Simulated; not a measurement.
## Nudged elastic band run: C3H8OSe

Input file:

```yaml
crystal:
  periodic: [false, false, false]
  atoms:
    - { symbol: C, position_ang: [-1.470119, 0.791403, 1.298093] }
    - { symbol: O, position_ang: [-0.42551, -0.076211, 0.934843] }
    - { symbol: C, position_ang: [-0.226744, -0.157659, -0.455306] }
    - { symbol: C, position_ang: [0.995121, -1.015742, -0.734748] }
    - { symbol: Se, position_ang: [2.703411, -0.256051, -0.078968] }
    - { symbol: H, position_ang: [-1.283539, 1.840789, 0.960168] }
    - { symbol: H, position_ang: [-1.542967, 0.786524, 2.40327] }
    - { symbol: H, position_ang: [-2.455906, 0.470712, 0.877348] }
    - { symbol: H, position_ang: [-1.117993, -0.621548, -0.958221] }
    - { symbol: H, position_ang: [-0.099322, 0.859794, -0.905804] }
    - { symbol: H, position_ang: [1.096922, -1.225383, -1.816032] }
    - { symbol: H, position_ang: [0.896085, -1.986103, -0.208312] }
    - { symbol: H, position_ang: [2.950961, 0.554675, -1.301431] }
basis:
  gaussian: { orbitals: def2-SVP }
hamiltonian:
  xc: pbe
neb:
  order_check: false
  images: 5
  f_tol: 0.05
  max_iterations: 60
  final_atoms:
    - { symbol: C, position_ang: [-1.56179527, 0.7308146, 1.3939515] }
    - { symbol: O, position_ang: [-0.47052526, 0.00824557, 0.88270235] }
    - { symbol: C, position_ang: [-0.45534132, -0.02601478, -0.55467168] }
    - { symbol: C, position_ang: [0.65434417, -0.83995094, -1.11957128] }
    - { symbol: Se, position_ang: [2.29119232, -0.01763893, -0.9730016] }
    - { symbol: H, position_ang: [-1.56839958, 1.79708229, 1.05033971] }
    - { symbol: H, position_ang: [-1.49181162, 0.72255954, 2.50011577] }
    - { symbol: H, position_ang: [-2.54681897, 0.28547475, 1.10238619] }
    - { symbol: H, position_ang: [-1.41683543, -0.4656436, -0.92657928] }
    - { symbol: H, position_ang: [-0.42468362, 1.02739283, -0.94097813] }
    - { symbol: H, position_ang: [3.21624013, -0.38309945, 0.26267024] }
    - { symbol: H, position_ang: [0.65241485, -1.91916864, -0.88805242] }
    - { symbol: H, position_ang: [3.1424196, -0.95485324, -1.77441137] }
  initial_path:
    images:
      - { positions_ang: [[-1.470119, 0.791403, 1.298093], [-0.42551, -0.076211, 0.934843], [-0.226744, -0.157659, -0.455306], [0.995121, -1.015742, -0.734748], [2.703411, -0.256051, -0.078968], [-1.283539, 1.840789, 0.960168], [-1.542967, 0.786524, 2.40327], [-2.455906, 0.470712, 0.877348], [-1.117993, -0.621548, -0.958221], [-0.099322, 0.859794, -0.905804], [1.096922, -1.225383, -1.816032], [0.896085, -1.986103, -0.208312], [2.950961, 0.554675, -1.301431]] }
      - { positions_ang: [[-1.44223172, 0.78211499, 1.30812757], [-0.42552024, -0.07596033, 0.92185986], [-0.27587949, -0.11869832, -0.47832656], [0.9438972, -1.00229958, -0.81779315], [2.63831969, -0.3007003, -0.16871932], [-1.25517779, 1.85258406, 0.98548642], [-1.51707044, 0.78218661, 2.41326207], [-2.43345041, 0.4894615, 0.89034265], [-1.17544711, -0.54112062, -0.9461612], [-0.10334362, 0.90007798, -0.89002033], [1.50630933, -1.48259229, -1.59758355], [0.7954843, -1.99221254, -0.33322886], [2.76451029, 0.67235883, -1.27234559]] }
      - { positions_ang: [[-1.41434444, 0.77282698, 1.31816213], [-0.42553049, -0.07570967, 0.90887672], [-0.32501497, -0.07973764, -0.50134712], [0.89267341, -0.98885716, -0.9008383], [2.57322839, -0.3453496, -0.25847065], [-1.22681657, 1.86437913, 1.01080484], [-1.49117388, 0.77784923, 2.42325414], [-2.41099482, 0.50821101, 0.9033373], [-1.23290123, -0.46069324, -0.9341014], [-0.10736524, 0.94036197, -0.87423666], [1.91569665, -1.73980158, -1.3791351], [0.69488361, -1.99832208, -0.45814571], [2.57805958, 0.79004266, -1.24326018]] }
      - { positions_ang: [[-1.38645716, 0.76353898, 1.3281967], [-0.42554073, -0.075459, 0.89589358], [-0.37415046, -0.04077696, -0.52436768], [0.84144961, -0.97541474, -0.98388346], [2.50813708, -0.3899989, -0.34822197], [-1.19845536, 1.87617419, 1.03612326], [-1.46527732, 0.77351184, 2.43324621], [-2.38853923, 0.52696051, 0.91633196], [-1.29035534, -0.38026586, -0.92204161], [-0.11138686, 0.98064595, -0.85845299], [2.32508398, -1.99701087, -1.16068666], [0.59428291, -2.00443162, -0.58306257], [2.39160887, 0.9077265, -1.21417477]] }
      - { positions_ang: [[-1.4449032, 0.75263085, 1.35011497], [-0.44053558, -0.04755748, 0.8914965], [-0.40121408, -0.03585623, -0.53446902], [0.77908113, -0.93026014, -1.02911273], [2.43582216, -0.26587891, -0.55648185], [-1.3217701, 1.84981022, 1.04086208], [-1.47412209, 0.75652774, 2.45553606], [-2.44129914, 0.44646526, 0.97835003], [-1.33251537, -0.40872511, -0.92355417], [-0.21581911, 0.99622824, -0.88596137], [2.62213603, -1.4590404, -0.68623436], [0.61366023, -1.97601063, -0.68472585], [2.64187912, 0.28686659, -1.40092031]] }
      - { positions_ang: [[-1.50334923, 0.74172273, 1.37203323], [-0.45553042, -0.01965595, 0.88709943], [-0.4282777, -0.0309355, -0.54457035], [0.71671265, -0.88510554, -1.07434201], [2.36350724, -0.14175892, -0.76474172], [-1.44508484, 1.82344626, 1.0456009], [-1.48296685, 0.73954364, 2.47782591], [-2.49405906, 0.36597, 1.04036811], [-1.3746754, -0.43718436, -0.92506672], [-0.32025136, 1.01181053, -0.91346975], [2.91918808, -0.92106992, -0.21178206], [0.63303754, -1.94758963, -0.78638913], [2.89214936, -0.33399332, -1.58766584]] }
      - { positions_ang: [[-1.56179527, 0.7308146, 1.3939515], [-0.47052526, 0.00824557, 0.88270235], [-0.45534132, -0.02601478, -0.55467168], [0.65434417, -0.83995094, -1.11957128], [2.29119232, -0.01763893, -0.9730016], [-1.56839958, 1.79708229, 1.05033971], [-1.49181162, 0.72255954, 2.50011577], [-2.54681897, 0.28547475, 1.10238619], [-1.41683543, -0.4656436, -0.92657928], [-0.42468362, 1.02739283, -0.94097813], [3.21624013, -0.38309945, 0.26267024], [0.65241485, -1.91916864, -0.88805242], [3.1424196, -0.95485324, -1.77441137]] }
```

Run as:

```bash
$ dft run input.yaml --threads 2 --pin off --max-ram 3072MiB --backend cpu --events-out ev --progress --plain --runs-dir out
```

Output, in part (warnings, iteration lines, the closing report on the highest movable image, with atoms numbered from 0):

```
NEB end point (image 0): max|allowed force component| = 1.508e-2 eV/Å (the criterion of neb.relax_end_points is 1.000e-2)
NEB end point (image 6): max|allowed force component| = 1.631e-2 eV/Å (the criterion of neb.relax_end_points is 1.000e-2)
NEB iter   1: max|band force component| = 2.929e1 eV/Å  barrier→ = 12.5437 eV  barrier← = 9.7750 eV  Δτ_max = 0.1987 Å  (265 SCF iters)
NEB iter   2: max|band force component| = 1.294e1 eV/Å  barrier→ = 6.0423 eV  barrier← = 3.2736 eV  Δτ_max = 0.1967 Å  (172 SCF iters)
NEB iter   3: max|band force component| = 5.739e0 eV/Å  barrier→ = 4.1232 eV  barrier← = 1.3545 eV  Δτ_max = 0.2000 Å  (168 SCF iters)
NEB iter   4: max|band force component| = 2.180e0 eV/Å  barrier→ = 3.9870 eV  barrier← = 1.2182 eV  Δτ_max = 0.2000 Å  (166 SCF iters)
NEB iter   5: max|band force component| = 1.277e0 eV/Å  barrier→ = 3.8813 eV  barrier← = 1.1126 eV  Δτ_max = 0.1992 Å  (157 SCF iters)
NEB iter   6: max|band force component| = 7.145e-1 eV/Å  barrier→ = 3.7613 eV  barrier← = 0.9926 eV  Δτ_max = 0.1713 Å  (155 SCF iters)
NEB iter   7: max|band force component| = 6.644e-1 eV/Å  barrier→ = 3.7377 eV  barrier← = 0.9690 eV  Δτ_max = 0.1554 Å  (160 SCF iters)
NEB iter   8: max|band force component| = 1.033e0 eV/Å  barrier→ = 3.7284 eV  barrier← = 0.9596 eV  Δτ_max = 0.0756 Å  (155 SCF iters)
NEB iter   9: max|band force component| = 3.901e-1 eV/Å  barrier→ = 3.7263 eV  barrier← = 0.9576 eV  CI = image 2  Δτ_max = 0.1505 Å  (154 SCF iters)
NEB iter  10: max|band force component| = 5.506e-1 eV/Å  barrier→ = 3.7454 eV  barrier← = 0.9766 eV  CI = image 2  Δτ_max = 0.0454 Å  (152 SCF iters)
NEB iter  11: max|band force component| = 1.515e-1 eV/Å  barrier→ = 3.7374 eV  barrier← = 0.9687 eV  CI = image 2  Δτ_max = 0.0769 Å  (156 SCF iters)
NEB iter  12: max|band force component| = 1.101e-1 eV/Å  barrier→ = 3.7300 eV  barrier← = 0.9613 eV  CI = image 2  Δτ_max = 0.0768 Å  (154 SCF iters)
NEB iter  13: max|band force component| = 1.142e-1 eV/Å  barrier→ = 3.7244 eV  barrier← = 0.9557 eV  CI = image 2  Δτ_max = 0.0768 Å  (154 SCF iters)
NEB iter  14: max|band force component| = 2.196e-1 eV/Å  barrier→ = 3.7208 eV  barrier← = 0.9521 eV  CI = image 2  Δτ_max = 0.0384 Å  (153 SCF iters)
NEB iter  15: max|band force component| = 9.603e-2 eV/Å  barrier→ = 3.7194 eV  barrier← = 0.9507 eV  CI = image 2  Δτ_max = 0.0769 Å  (157 SCF iters)
NEB iter  16: max|band force component| = 1.262e-1 eV/Å  barrier→ = 3.7175 eV  barrier← = 0.9488 eV  CI = image 2  Δτ_max = 0.0385 Å  (153 SCF iters)
NEB iter  17: max|band force component| = 1.023e-1 eV/Å  barrier→ = 3.7170 eV  barrier← = 0.9483 eV  CI = image 2  Δτ_max = 0.0385 Å  (155 SCF iters)
NEB iter  18: max|band force component| = 1.387e-1 eV/Å  barrier→ = 3.7169 eV  barrier← = 0.9482 eV  CI = image 2  Δτ_max = 0.0769 Å  (157 SCF iters)
NEB iter  19: max|band force component| = 1.349e-1 eV/Å  barrier→ = 3.7169 eV  barrier← = 0.9482 eV  CI = image 2  Δτ_max = 0.0769 Å  (155 SCF iters)
NEB iter  20: max|band force component| = 1.104e-1 eV/Å  barrier→ = 3.7168 eV  barrier← = 0.9481 eV  CI = image 2  Δτ_max = 0.0769 Å  (139 SCF iters)
NEB iter  21: max|band force component| = 2.103e-1 eV/Å  barrier→ = 3.7168 eV  barrier← = 0.9481 eV  CI = image 2  Δτ_max = 0.0385 Å  (136 SCF iters)
NEB iter  22: max|band force component| = 7.344e-2 eV/Å  barrier→ = 3.7168 eV  barrier← = 0.9481 eV  CI = image 2  Δτ_max = 0.0769 Å  (140 SCF iters)
NEB iter  23: max|band force component| = 5.549e-2 eV/Å  barrier→ = 3.7168 eV  barrier← = 0.9481 eV  CI = image 2  Δτ_max = 0.0768 Å  (136 SCF iters)
NEB iter  24: max|band force component| = 9.065e-2 eV/Å  barrier→ = 3.7168 eV  barrier← = 0.9481 eV  CI = image 2  Δτ_max = 0.0385 Å  (136 SCF iters)
NEB iter  25: max|band force component| = 4.110e-2 eV/Å  barrier→ = 3.7168 eV  barrier← = 0.9481 eV  CI = image 2  Δτ_max = 0.0000 Å  (300 SCF iters)
Total energy: -70605.45998154 eV, -2594.7027962219 hartree
Atom 0 at    -1.362424     0.878444     1.357929 Å, force    -0.000013     0.000051     0.000186 eV/Å
Atom 1 at    -0.443974    -0.063539     0.857711 Å, force    -0.000448     0.000442     0.000943 eV/Å
Atom 2 at    -0.448628    -0.179045    -0.573118 Å, force     0.000715    -0.002374     0.000964 eV/Å
Atom 3 at     0.648895    -1.030332    -1.112988 Å, force    -0.004516     0.004571    -0.004113 eV/Å
Atom 4 at     2.386768    -0.554938    -0.093728 Å, force     0.000397    -0.002709    -0.005898 eV/Å
Atom 5 at    -1.209169     1.896665     0.919515 Å, force    -0.000060     0.000050     0.000016 eV/Å
Atom 6 at    -1.220879     0.944852     2.455377 Å, force    -0.000103     0.000015     0.000048 eV/Å
Atom 7 at    -2.423557     0.587079     1.159558 Å, force     0.000013    -0.000048    -0.000056 eV/Å
Atom 8 at    -1.401031    -0.656241    -0.925425 Å, force    -0.000111     0.000034    -0.000275 eV/Å
Atom 9 at    -0.431723     0.851992    -1.013721 Å, force     0.000473     0.000051     0.000041 eV/Å
Atom 10 at     2.516281    -1.296817    -1.418905 Å, force     0.003955     0.001360     0.005000 eV/Å
Atom 11 at     0.609680    -2.071977    -0.715219 Å, force    -0.000382    -0.001673     0.002675 eV/Å
Atom 12 at     2.800160     0.659055    -0.882085 Å, force     0.000081     0.000229     0.000468 eV/Å
Dipole moment:     0.267493     0.248987     0.183681 e Å
```

The run converged. Neighbouring images differ by up to 3.1 eV, so the band resolves the path poorly. A vibrational analysis at the climbing image gives one clearly imaginary mode, 901i cm⁻¹: a first-order saddle point. The orbitals stay closed-shell, which can raise the energy where a bond breaks towards radicals; this wasn't checked here.

Final band (atoms are numbered from 1 in the order of the input):

```json
{"image": "0", "path coordinate (Å)": "0.00", "energy (eV)": "0.00", "C4–H11 (Å)": "1.11", "Se5–H11 (Å)": "2.56"}
{"image": "1", "path coordinate (Å)": "1.11", "energy (eV)": "0.62", "C4–H11 (Å)": "1.12", "Se5–H11 (Å)": "2.23"}
{"image": "2", "path coordinate (Å)": "2.23", "energy (eV)": "3.72", "C4–H11 (Å)": "1.91", "Se5–H11 (Å)": "1.52"}
{"image": "3", "path coordinate (Å)": "3.66", "energy (eV)": "2.97", "C4–H11 (Å)": "2.44", "Se5–H11 (Å)": "1.49"}
{"image": "4", "path coordinate (Å)": "5.09", "energy (eV)": "2.95", "C4–H11 (Å)": "2.54", "Se5–H11 (Å)": "1.50"}
{"image": "5", "path coordinate (Å)": "6.53", "energy (eV)": "2.92", "C4–H11 (Å)": "2.77", "Se5–H11 (Å)": "1.55"}
{"image": "6", "path coordinate (Å)": "7.97", "energy (eV)": "2.77", "C4–H11 (Å)": "2.95", "Se5–H11 (Å)": "1.59"}
```

Time of the run: 120 s on 2 threads of AMD EPYC 9R45 96-Core Processor (Zen 5), with other jobs on the host, peak memory 0.19 GiB.
